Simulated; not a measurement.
The numbers below are computed, except where a source is named.
The protactinium ion Pa85+, configuration [He] 2s2 2p2. Code: a radial shooting solver on a logarithmic mesh with Libxc functionals. Model: Dirac Kohn-Sham, BLYP, spin-unpolarised, spherical densities, finite nucleus; open shells fill j = l - 1/2 first; Fermi nuclear charge, rms radius 5.6995 fm.

Unscreened Slater integrals over Kohn-Sham orbitals (hartree). Large and small components are both included. Empty in this configuration: 2p3/2.

\begin{tabular}{lr}
integral & value \\ \hline
F0(2p1/2,2p1/2) & 20.370 \\
F0(2p1/2,2s1/2) & 17.790 \\
G1(2p1/2,2s1/2) & 8.7155 \\
F0(2p1/2,1s1/2) & 28.584 \\
G1(2p1/2,1s1/2) & 4.6126 \\
F0(2p1/2,2p3/2) & 18.201 \\
G2(2p1/2,2p3/2) & 7.5280 \\
F0(2s1/2,2s1/2) & 16.281 \\
F0(2s1/2,1s1/2) & 23.929 \\
G0(2s1/2,1s1/2) & 3.2097 \\
F0(2s1/2,2p3/2) & 16.336 \\
G1(2s1/2,2p3/2) & 9.2100 \\
F0(1s1/2,1s1/2) & 69.305 \\
F0(1s1/2,2p3/2) & 22.727 \\
G1(1s1/2,2p3/2) & 3.7610 \\
F0(2p3/2,2p3/2) & 16.704 \\
F2(2p3/2,2p3/2) & 7.9637 \\
\end{tabular}

Cost: the run behind this needed 0.03 s of wall time on one thread (processor not recorded).
